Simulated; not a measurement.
Valence configurations of the seaborgium ion Sg2+ (all share [Rn]). Calculated with a radial shooting solver on a logarithmic mesh with Libxc functionals: scalar-relativistic Kohn-Sham, PBE, spin-polarised, spherical densities, finite nucleus; open shells are filled with parallel spins first (spin-orbit coupling, left out, can overturn this in heavy ions); Fermi nuclear charge, rms radius 5.97 fm (estimated from 0.836 A^(1/3) + 0.57 fm). Energies are relative to 5f14 6d3 7s1; eigenvalues in eV for spin up.

valence	E (eV)	moment (Bohr magnetons)	e(5f)	e(6d)	e(7p)	e(7s)
5f14 6d3 7s1	0.000	4	-47.923	-21.147	-	-22.723
5f14 6d3.5 7s0.5	0.818	4	-46.958	-20.559	-	-22.270
5f14 6d2 7s1 7p1	7.920	4	-51.796	-23.733	-15.277	-24.705
5f14 6d3 7p1	9.022	4	-49.809	-22.555	-14.701	-
5f14 7s1 7p3	26.872	4	-59.511	-	-18.035	-28.274
5f13 6d3 7p2	47.522	6	-59.904	-26.846	-16.524	-
5f14 6d3 7s0.5 7p0.5	4.490	4	-48.873	-21.862	-14.242	-23.271
5f14 6d4	1.704	4	-46.011	-19.976	-	-
5f12 6d3 7s1 7p2	82.699	8	-68.441	-29.885	-17.400	-28.289
5f13.5 6d4 7p0.5	18.822	5	-50.955	-22.092	-14.143	-

NIST lists [Rn] 5f14 6d3 7s1 as the ground configuration; this level of theory agrees among the configurations tried. The energies are those of spherical high-spin densities, not of single terms.

Time and hardware: 10 timed runs behind this took 0.45 to 0.49 s of wall time each (median 0.47 s), on one thread (processor not recorded).
